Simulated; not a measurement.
Values are calculated unless marked as measured or tabulated.
Polarisability of neutral astatine, [Hg] 6p5, at imaginary frequency. Code: a radial shooting solver on a logarithmic mesh with Libxc functionals. Model: non-relativistic Kohn-Sham, exchange-only LDA, spin-unpolarised, spherical densities, point nucleus; relativity is left out, which matters for an element this heavy. Response by self-consistent Sternheimer equations with the Hartree and adiabatic exchange-only LDA kernel.

| w (hartree) | alpha1(iw) (bohr^3) |
|---|---|
| 0.00266 | 45.07 |
| 0.0143 | 44.99 |
| 0.0360 | 44.52 |
| 0.0697 | 43.11 |
| 0.118 | 39.99 |
| 0.186 | 34.70 |
| 0.280 | 27.67 |
| 0.413 | 20.12 |
| 0.605 | 13.39 |
| 0.892 | 8.273 |
| 1.35 | 4.813 |
| 2.12 | 2.627 |
| 3.59 | 1.261 |
| 6.94 | 0.4626 |
| 17.5 | 0.1079 |

Static values: alpha1 = 45.08 bohr^3 (6.680 angstrom^3; uncoupled 76.16). C6 = 576.5, triple-dipole C9 = 18380 atomic units. One-pole (London) frequency 4 C6 / (3 alpha1^2) = 0.378 hartree, against 0.214 for minus the highest occupied eigenvalue. The dipole shielding factor is 1.000, as the force sum rule N/Z = 1.000 demands. Recommended static value: 42 bohr^3 (Schwerdtfeger and Nagle, 2023 table).

Beside tabulated values, note that spin-unpolarised runs miss the spin-polarisation part of the exchange energy of open shells.

Run time: the run behind this took 0.85 s on one thread (processor not recorded).
